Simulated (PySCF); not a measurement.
## Simulated absorption spectrum

C6H13N.
Bonds: N1–C2, C2–C3, C3–C4, C4–C5, C5–C6, C6–C7, C2–C7. Hydrogens: H8, H9 on N1; H10 on C2; H11, H12 on C3; H13, H14 on C4; H15, H16 on C5; H17, H18 on C6; H19, H20 on C7.

Computed, not measured: TDDFT wB97X-D/def2-SVPD, vertical, gas phase, core orbitals frozen in the response in PySCF 2.14.0, density-fitted response routines. The structure is a single GFN2-xTB conformer in the gas phase; no vibrational or solvent corrections.

Broadening: Gaussians 0.5 eV wide at half height, area fixed by f = 4.319×10⁻⁹ ∫ε dν̃. The width is an assumption, not a result. The curve ends short of the highest state used, and states not computed would add to its high-energy end.

(λ (nm), ε (L mol⁻¹ cm⁻¹)): (148.0, 372), (150.2, 455), (152.4, 665), (154.6, 794), (156.9, 742), (159.1, 578), (161.3, 433), (163.5, 377), (165.7, 389), (167.9, 404), (170.1, 375), (172.3, 317), (174.5, 288), (176.7, 357), (178.9, 569), (181.1, 909), (183.3, 1295), (185.5, 1603), (187.7, 1725), (189.9, 1627), (192.1, 1355), (194.3, 1006), (196.5, 670), (198.7, 404), (200.9, 222), (203.1, 111), (205.3, 52), (207.5, 22), (209.7, 9), (211.9, 3)

**Question.** Where are the band maxima, and which computed states make them?

**Answer.** 188 nm (6.60 eV), ε about 1700, made up of S1 (100%); 168 nm (7.39 eV), ε about 400, made up of S2 (93%); 155 nm (7.99 eV), ε about 800, made up of S3 (12%) and S4 (87%) (ε in L mol⁻¹ cm⁻¹; maxima over ε = 5, shares over 10%). At its high-energy end, 8.37 eV, the curve is still rising (ε about 370, from S4, S5 and S7). The states used: S1 6.60 eV (f 0.032); S2 7.36 eV (f 0.0070); S3 7.82 eV (f 0.0025); S4 8.02 eV (f 0.013); S5 8.69 eV (f 0.0047); S6 8.81 eV (f 0.0046); S7 8.88 eV (f 0.015); S8 8.97 eV (f 0.025).

**Question.** On this curve, what absorbance would a 10⁻⁴ mol/L sample give at 193 nm over a 1 cm path?

**Answer.** 193 nm is 6.424 eV, where ε is about 1200 L mol⁻¹ cm⁻¹, so A = ε c l ≈ 0.12 (Beer–Lambert, with the gas-phase spectrum and the assumed width).

**Question.** Coming from long wavelengths, where does ε first pass 100 L mol⁻¹ cm⁻¹?

**Answer.** At about 203 nm (6.10 eV), 0.51 eV below S1.

**Question.** What would ε be at 6.60 eV, the highest of these maxima, with half the width (0.25 eV)?

**Answer.** About 3450 L mol⁻¹ cm⁻¹ against 1730, a factor of about 2.00; a lone state at its own centre would give exactly 2.

On one thread, x86-64 server (shared host), this took 38 s of wall time.
